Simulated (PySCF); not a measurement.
B(H)2(Cl)(OH2) (BClH4O), SMILES BCl.O (of its parts, which are bonded in the computed structure), neutral, multiplicity 1.

Geometry optimised at B3LYP-D3(BJ)/def2-TZVP.

Vertical ionisation energy (IE) and electron affinity (EA) in eV. Rows of orbital energies are one-electron estimates. Where ΔSCF, EOM or ADC give a negative EA the extra electron is unbound and the value depends on the basis.

```json
[
 {"level": "−ε(HOMO), −ε(LUMO), HF/def2-TZVPD (PySCF)", "IE": "11.02", "EA": "-0.84"},
 {"level": "ADC(2)/aug-cc-pVDZ (PySCF)", "IE": "9.98", "EA": "-0.15"}
]
```

Task: Beyond the first one, list the lowest photoelectron lines from PySCF with ADC(2)/aug-cc-pVDZ with their pole strengths (two spins summed). (The exact figures need the calculation; the answer reports its results.)

Result: 10.57 eV (1.81), 11.95 eV (1.81), 12.82 eV (1.82), 14.27 eV (1.78), 15.38 eV (1.76).
